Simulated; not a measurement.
The same redistribution along the group O, S, Se.

Computed with an electronic-structure code on PBE0-D4/def2-TZVP structures; ΔE is electronic, products minus reactants. CCSD(T)/CBS is the MP2 limit (def2-TZVPP, def2-QZVPP) plus CCSD(T) − MP2 in def2-TZVPP, frozen cores. DFT in def2-TZVPP. def2 core potentials past Kr. For In, Se, Sn outer-core shells are correlated without core-valence functions, which leaves a few kJ/mol of doubt a bond. Scalar relativity is left out up to krypton. One conformer a species, not always the lowest.

```json
{"reaction": "`C[O][SnH]([Cl])[Cl]` + `[OH][In]([F])[F]` → `C[O][In]([F])[F]` + `[OH][SnH]([Cl])[Cl]`", "PBE0-D4 (kJ/mol)": "8", "MP2/CBS(def2) (kJ/mol)": "11"}
{"reaction": "`C[S][SnH]([Cl])[Cl]` + `[F][In]([F])[SH]` → `C[S][In]([F])[F]` + `[SH][SnH]([Cl])[Cl]`", "PBE0-D4 (kJ/mol)": "11", "MP2/CBS(def2) (kJ/mol)": "12"}
{"reaction": "`C[Se][SnH]([Cl])[Cl]` + `[F][In]([F])[SeH]` → `C[Se][In]([F])[F]` + `[Cl][SnH]([Cl])[SeH]`", "PBE0-D4 (kJ/mol)": "8", "MP2/CBS(def2) (kJ/mol)": "10"}
```

**Question.** Give the CCSD(T)/CBS values in the same order. (Best estimate.)

**Answer.** Computed: 9, 11, 9 kJ/mol.

Largest T1 diagnostic: 0.018, for `[OH][In]([F])[F]`.

Wall-clock times of runs on species here: PBE0-D4/def2-TZVP vibrational analysis (10 runs), 32 s to 3.1 min each. They ran on 2 to 4 threads of various AMD EPYC and Arm Neoverse processors (where recorded), plus one NVIDIA H100 GPU for 2 of the runs. Some shared hosts and GPUs; development build.
